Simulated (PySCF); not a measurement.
Ga(H)(F)2(AsH3) (AsF₂GaH₄), SMILES [AsH3].[F][GaH][F] (of its parts, which are bonded in the computed structure), neutral, multiplicity 1.

Geometry optimised at B3LYP-D3(BJ)/def2-SVP. The structure was generated by enumeration; whether it is a known compound was not checked.

Two levels are set side by side: PBE/def2-TZVP (PySCF) and B3LYP/def2-TZVP (PySCF). Same geometry, gas phase. Differences are taken from unrounded values.

```csv
quantity,B3LYP
orbital gap (eV),7.83
highest occupied level (eV),-8.63
lowest empty level (eV),-0.81
dipole moment (D),4.64
mean polarisability (bohr³),58.6
```

Problem. What does PBE give, and how far is it from B3LYP? (An estimate is asked for; the answer gives what the named calculation found.)

Solution. 
```json
[
 {"quantity": "orbital gap (eV)", "PBE": "6.05", "PBE minus B3LYP": "-1.77"},
 {"quantity": "highest occupied level (eV)", "PBE": "-7.45", "PBE minus B3LYP": "1.18"},
 {"quantity": "lowest empty level (eV)", "PBE": "-1.40", "PBE minus B3LYP": "-0.60"},
 {"quantity": "dipole moment (D)", "PBE": "4.53", "PBE minus B3LYP": "-0.11"},
 {"quantity": "mean polarisability (bohr³)", "PBE": "61.2", "PBE minus B3LYP": "2.6"}
]
```

Without exact exchange PBE keeps part of each electron's self-repulsion, which lifts occupied levels and narrows the gap. PBE's more diffuse valence density responds more strongly to a field. Differences between two approximate levels are no errors against the true value.

Rough cost on one machine, each run with all the roots and properties that it gave: B3LYP against PBE within a factor of 2.
